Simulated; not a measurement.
Reactions of `BCBF`.

Gas-phase electronic energies from the program, PBE0-D4/def2-TZVP geometries. CBS: MP2 limit from def2 TZ/QZ plus the TZ coupled-cluster correction, frozen cores. This one scheme is used for every species. Functionals use def2-TZVPP. def2 core potentials past Kr. For Ge, Sn outer-core shells are correlated without core-valence functions, which leaves a few kJ/mol of doubt a bond. Scalar relativity is left out up to krypton. Each species was taken in one conformer, which may not be the lowest.

| reaction | CCSD(T)/CBS(def2) (eV) |
| --- | --- |
| `BCBF` + `N=CO` → `BN=CO` + `CBF` | -0.93 |
| `BCBF` + `C#CC` → `BCBCC#C` + H–F | 1.46 |
| `BCBF` + H₂ → `CBF` + BH₃ | ? |
| `BCBF` + `N[CH2][SnH3]` → `FBN[CH2][SnH3]` + `BC` | -1.24 |
| `BCBF` + `CC(=O)O` → `CC(=O)OBF` + `BC` | -0.94 |
| `BCBF` + `OCO` → `BCOCO` + `BF` | ? |
| `BCBF` + `NC(=O)S` → `BNC(=O)S` + `CBF` | -1.17 |
| `BCBF` + `C=C(N)[SiH3]` → `C=C([SiH3])NBF` + `BC` | ? |
| `BCBF` + `[F][GeH3]` → `F[BH][GeH2][F]` + `BC` | 0.45 |
| `BCBF` + `C=N` → `C=NBF` + `BC` | -0.65 |

Problem. Fill in the missing values. (Estimate.)

Solution. Computed: `BCBF` + H₂ → `CBF` + BH₃: +0.01 eV; `BCBF` + `OCO` → `BCOCO` + `BF`: +1.18 eV; `BCBF` + `C=C(N)[SiH3]` → `C=C([SiH3])NBF` + `BC`: -1.17 eV.

Largest T1 diagnostic: 0.016, for `BNC(=O)S`.

Wall times of runs on species here (2 to 14 atoms): PBE0-D4/def2-TZVPP single point (25 runs), 0.05 to 6.5 s each; PBE0-D4/def2-TZVP vibrational analysis (22 runs), 0.15 s to 4.3 min each. They ran on 2 to 4 threads of various AMD EPYC, Arm Neoverse and Intel Xeon processors (where recorded). Some hosts were shared, so the times are rough. The program was a development build.
